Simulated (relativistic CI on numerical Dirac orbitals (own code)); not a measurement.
Calculated at this level of theory: Dirac-Coulomb-Breit CI, separate exchange-only KLI orbitals for each configuration, model QED, unscaled Slater integrals (own radial code, finite nucleus).

CI space (outside the closed core 1s2): 2s2.2p2, 2s.2p3, 2p4, 2s2.2p.3s, 2s2.2p.3p, 2s2.2p.3d, 2p3.3s, 2s.2p2.3s, 2s2.2p.4s, 2p3.3p, 2s2.3s2, 2s2.2p.4p, 2p3.3d, 2s.2p2.3p, 2s2.2p.4d, 2s2.2p.4f, 2s2.3s.3p, 2s.2p2.3d, 2s2.3s.3d, 2s2.2p.5s, 2s2.3p2, 2s2.2p.5p, 2s2.2p.5d, 2s2.2p.5f, 2s2.2p.5g, 2s2.3p.3d, 2s2.3d2, 2s.2p.3s2, 2s.2p2.4s, 2s.2p.3s.3p, 2s.2p2.4p, 2s.2p2.4d, 2s.2p.3s.3d, 2s.2p2.4f, 2s.2p.3p2, 2s.2p.3p.3d. Levels of other configurations are missing.

At this charge energies of transitions that change n are usually good to better than 1 %, and those within a shell (Δn = 0) to a few per cent.

Outline of the computed level scheme of Og CXIII. Lowest level of each configuration: 2s2.2p2 3P_0 at 0.0 eV; 2s.2p3 3P°_2 at 15719.6 eV; 2p4 3P_2 at 31732.2 eV; 2s2.2p.3s 3P°_1 at 36029.8 eV; 2s2.2p.3p 3D_1 at 36134.6 eV; 2s.2p2.3s 5P_1 at 36460.1 eV; 2s.2p2.3p 3P°_1 at 36595.8 eV; 2s2.2p.3d 3F°_2 at 40808.6 eV; 2s.2p2.3d 3D_2 at 41243.7 eV.

Some strong electric-dipole decays among the lowest 39 levels: 2s2.2p.3d 3D°_1 → 2s2.2p2 3P_0 (1.6e+16 s⁻¹); 2s.2p2.3d 3D_3 → 2s.2p3 3P°_2 (1.0e+16 s⁻¹); 2s2.2p.3d 3F°_3 → 2s2.2p2 1D_2 (1.0e+16 s⁻¹); 2s2.2p.3d 3P°_2 → 2s2.2p2 3P_1 (9.5e+15 s⁻¹); 2s.2p2.3d 3D_2 → 2s.2p3 1P°_1 (9.4e+15 s⁻¹); 2s.2p2.3p 3P°_1 → 2s2.2p2 3P_0 (5.5e+15 s⁻¹); 2p4 1S_0 → 2s.2p3 1P°_1 (3.8e+15 s⁻¹); 2s.2p3 1D°_2 → 2s2.2p2 1D_2 (3.4e+15 s⁻¹).

LS names give the leading component of a level, which can be under half, so a name can repeat, a term be missing and a line seem to break the LS rules.

The run behind this took 3.7 s (wall time) on one thread (processor not recorded).
